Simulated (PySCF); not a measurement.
What does the GFN2-xTB structure of `CC[C@H]([S-])COC` look like in three dimensions? (Charge -1.)

```
atom  x, y, z in Å
C1    -2.534    0.961    0.068
C2    -1.626   -0.254   -0.051
C3    -0.153    0.160   -0.158
S4     0.109    1.189   -1.631
C5     0.744   -1.087   -0.178
O6     2.017   -0.903    0.415
C7     2.850   -0.051   -0.341
H8    -2.296    1.641   -0.748
H9    -2.357    1.479    1.011
H10   -3.586    0.681    0.011
H11   -1.888   -0.813   -0.955
H12   -1.767   -0.919    0.814
H13    0.113    0.750    0.733
H14    0.286   -1.895    0.411
H15    0.860   -1.433   -1.217
H16    3.648    0.289    0.321
H17    2.286    0.804   -0.731
H18    3.287   -0.593   -1.192
```

Orientation and origin are arbitrary. Atoms count from 1 in this order. Of the pairs four or more bonds apart, S4···H17 is among the closest relative to their van der Waals radii: 2.39 Å, 80 % of the sum of Bondi's values.

Bonds between heavy atoms (Å): C1–C2 1.521, C2–C3 1.534, C3–S4 1.816, C3–C5 1.536, C5–O6 1.416, O6–C7 1.412.

The geometry is computed with GFN2-xTB (gas phase).

Point group: C1 (no symmetry element, even within 0.4 Å). No GFN2-xTB frequencies stand behind this structure, so it isn't proved a minimum. Torsions: C1–C2–C3–S4 -61°, C2–C3–C5–O6 -148°, C3–C5–O6–C7 -69°.

One conformer stands for the species.

Timing: the PBE0/pcSseg-1 NMR shielding run behind this (18 atoms in its input) needed 20 s on one thread (processor not recorded).
